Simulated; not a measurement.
Gas-phase electronic energies from the program, PBE0-D4/def2-TZVP geometries. CBS: MP2 limit from def2 TZ/QZ plus the TZ coupled-cluster correction, frozen cores. Functionals use def2-TZVPP. For Ga outer-core shells are correlated without core-valence functions, which leaves a few kJ/mol of doubt a bond. Scalar relativity is left out up to krypton. Each species was taken in one conformer, which may not be the lowest.

Reaction (ligand exchange at a Ga–O bond): `[Cl][Ga-]1([Cl])[O]C=CC=[O+]1` + `O[SiH3]` → `[SiH3][O][Ga]([Cl])[Cl]` + `O=C/C=C\O`

CCSD(T)/CBS gives +22.9 kcal/mol.

Another level gave +23.9 kcal/mol. Which?
A. HF/def2-TZVPP
B. CCSD/def2-TZVPP
C. SCS-MP2/def2-TZVPP
D. CAM-B3LYP/def2-TZVPP

B. CCSD/def2-TZVPP 23.9, CAM-B3LYP 21.8, HF/def2-TZVPP 27.4, SCS-MP2/def2-TZVPP 22.9 kcal/mol.

Largest T1 diagnostic among the species: 0.018.

The D4 term adds +2.4 kcal/mol with B3LYP and +1.4 kcal/mol with PBE0; it sums over pairs of atoms, weighted by their polarisabilities, and B3LYP, whose exchange is more repulsive, gets the larger term. Leaving LDA and LC-ωPBE aside and taking each functional with its dispersion term where it has one, the values, not all of them listed here, spread over 5.9 kcal/mol, from PBE-D4 to BHLYP-D4. LDA lies +1.7 kcal/mol from PBE without D4.

B3LYP here is the variant with VWN-RPA as its local correlation; programs differ in this.

CCSD(T)/CBS has its own doubt, a few kJ/mol and more with outer-core shells, so smaller differences from it don't rank the levels.

Wall times of runs on species here (6 to 11 atoms): BHLYP-D4/def2-TZVPP single point (4 runs), 1 to 4.8 s each on 2 to 4 threads, plus one NVIDIA H100 GPU for one of the runs; PBE0-D4/def2-TZVP vibrational analysis (4 runs), 22 s to 3 min each on 2 to 4 threads, plus one NVIDIA H100 GPU for one of the runs. The processor was Arm Neoverse V1 (where recorded). Some hosts and some GPUs were shared with other jobs. The program was a development build.
